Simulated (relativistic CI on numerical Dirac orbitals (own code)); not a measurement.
Radial Dirac CI calculation of Hs I.

Command:

```sh
python run_levels.py task.json out
```

Input:

```
atom Hs  Z=108  charge=0  electrons=108
nucleus A=269  rms_radius_fm=5.9666
hamiltonian dirac-coulomb  breit=on  qed=on  c_scale=1
orbitals kli  potential=per-configuration
slater_scale 1
correlation none
mixing on
grid step=0.0125 r_max=48.54
scf mixing=0.4 start=green max_iterations=96 tolerance=2e-08 node_fill=0.05
configurations
  [Rn] 5f14 6d6 7s2
  [Rn] 5f14 6d7 7s
end
```

Output:

```
SCF 1: [Rn] 5f14 6d6 7s2
 iter      energy (Ha)   residual   last orbital (Ha)
    1    -42805.529811   2.62e+00     -0.63266
    2    -42833.094635   1.18e+00     -0.33510
    3    -42836.425360   5.92e-01     -0.38494
    4    -42837.487632   6.84e-02     -0.43001
    5    -42837.508050   9.97e-03     -0.42904
    6    -42837.511546   4.50e-03     -0.43188
    7    -42837.511816   8.39e-04     -0.43233
    8    -42837.511915   3.50e-04     -0.43234
    9    -42837.511881   6.08e-05     -0.43230
   10    -42837.511873   5.68e-06     -0.43232
   11    -42837.511873   9.16e-07     -0.43232
   12    -42837.511873   3.42e-07     -0.43232
   13    -42837.511873   5.26e-08     -0.43232
   14    -42837.511873   1.40e-08     -0.43232
SCF 2: [Rn] 5f14 6d7 7s
 iter      energy (Ha)   residual   last orbital (Ha)
    1    -42804.701186   2.62e+00     -0.63266
    2    -42833.004901   1.18e+00     -0.32347
    3    -42836.309173   5.99e-01     -0.36772
    4    -42837.390567   7.43e-02     -0.39747
    5    -42837.415892   1.17e-02     -0.39725
    6    -42837.418944   1.92e-03     -0.39899
    7    -42837.419091   4.19e-04     -0.39917
    8    -42837.419208   5.14e-05     -0.39899
    9    -42837.419217   2.57e-05     -0.39904
   10    -42837.419213   4.48e-06     -0.39904
   11    -42837.419214   5.85e-07     -0.39904
   12    -42837.419214   1.72e-08     -0.39904
orbital energies (Ha): 5f5/2 -1.7963  5f7/2 -1.6342  6s -3.9565  6p1/2 -2.7612  6p3/2 -1.6470  6d3/2 -0.3826  6d5/2 -0.3130  7s -0.4323
configuration averages (Ha): Dirac-Coulomb, Breit, QED
  6d6 7s2                     -42837.511873   68.926802   49.613054
  6d7 7s                      -42837.419214   68.925793   49.611384
levels: no., configuration, term, J, E (cm-1), weight
   1 6d6 7s2                5D   4                0.0  0.68
   2 6d6 7s2                3P   2             2382.8  0.43
   3 6d6 7s2                5D   3             7024.3  0.84
   4 6d6 7s2                5D   1             8681.4  0.67
   5 6d6 7s2                5D   0             8730.1  0.62
   6 6d6 7s2                3H   4            12505.0  0.23
   7 6d6 7s2                3F   2            15815.5  0.39
   8 6d6 7s2                3G   5            15826.2  0.48
   9 6d6 7s2                3H   6            16946.3  0.79
  10 6d6 7s2                5D   2            17114.8  0.49
  11 6d6 7s2                3F   3            17986.5  0.42
  12 6d7 7s                 5F   5            19360.4  0.73
  13 6d6 7s2                3H   4            23095.0  0.42
  14 6d6 7s2                3D   1            23344.0  0.43
lowest total energy -42719.105169 Ha
end: converged
```

Against the reference input this run has: end of the grid at 48.54 bohr. The reference run ends at -42719.105169 Ha with Breit and QED terms. The iteration limit was 96 against 150. The change (end of the grid at 48.54 bohr) leaves the energy and the levels as they were.

With so few configurations and no correlation, terms lie too far apart (by 10 to 50 % or more near neutrality), their order can be wrong, and levels of other configurations are missing. Terms and fine structure of an open d or f shell near neutrality can be off by tens of per cent either way.
